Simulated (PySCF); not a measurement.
Compound: (Me)3Zr-S-SiH3, C₃H₁₂SSiZr (singlet state).
Geometry (PBE0-D3(BJ)/def2-SVP, Å), atoms numbered from 1 in this order:
```
atom  x, y, z in Å
Zr1    0.103    0.506   -0.013
C2     0.124    2.695   -0.292
C3    -1.432    0.063    1.508
C4    -0.496   -0.364   -1.950
S5     2.348   -0.236    0.685
Si6    1.642   -2.245    0.696
H7     0.900    3.002   -1.016
H8    -0.850    3.054   -0.673
H9     0.324    3.222    0.659
H10   -2.188   -0.646    1.124
H11   -1.953    1.001    1.779
H12   -1.010   -0.365    2.435
H13    0.277   -1.014   -2.397
H14   -0.697    0.458   -2.664
H15   -1.422   -0.961   -1.855
H16    0.182   -2.199    0.318
H17    1.744   -2.866    2.047
H18    2.347   -3.088   -0.312
```

Jobs on this species (18 atoms, 100 electrons) with PySCF (density fitting). Hardware of each: Arm Neoverse V1, one thread (shared host). The host was shared with other jobs, so the times are rough. Peak memory is the resident size of the whole Python process, interpreter and libraries included.

```json
{"level and settings": "PBE0/pcSseg-1 (def2-TZVP on Zr)", "work": "shieldings, charges and field gradients, density and orbital grids written", "basis functions": "199", "SCF cycles": "?", "wall time": "?", "peak memory": "?"}
{"level and settings": "wB97X-D/pcSseg-1 (def2-TZVP on Zr)", "work": "shieldings", "basis functions": "199", "SCF cycles": "?", "wall time": "?", "peak memory": "?"}
{"level and settings": "PBE0-D3(BJ)/def2-SVP, grid level 1", "work": "geometry optimisation from a GFN2-xTB start shaken at random", "basis functions": "169", "SCF cycles": "175", "wall time": "7.8 min", "peak memory": "0.71 GiB"}
{"level and settings": "wB97X-D/def2-SVPD", "work": "10 singlets by full TDDFT, 4 Tamm–Dancoff triplets, polarisability, density and orbital grids written", "basis functions": "241", "SCF cycles": "15", "wall time": "78 s", "peak memory": "1.3 GiB"}
```

Q: Fill in the missing figures.

A: 
- PBE0/pcSseg-1 (def2-TZVP on Zr); shieldings, charges and field gradients, density and orbital grids written: 47 s, 1.2 GiB, 14 SCF cycles
- wB97X-D/pcSseg-1 (def2-TZVP on Zr); shieldings: 44 s, 1.2 GiB, 15 SCF cycles

Q: What do all jobs in the table cost together?

A: About 11 min; the longest takes about 73 % of that, and about 11 times as long as the shortest.
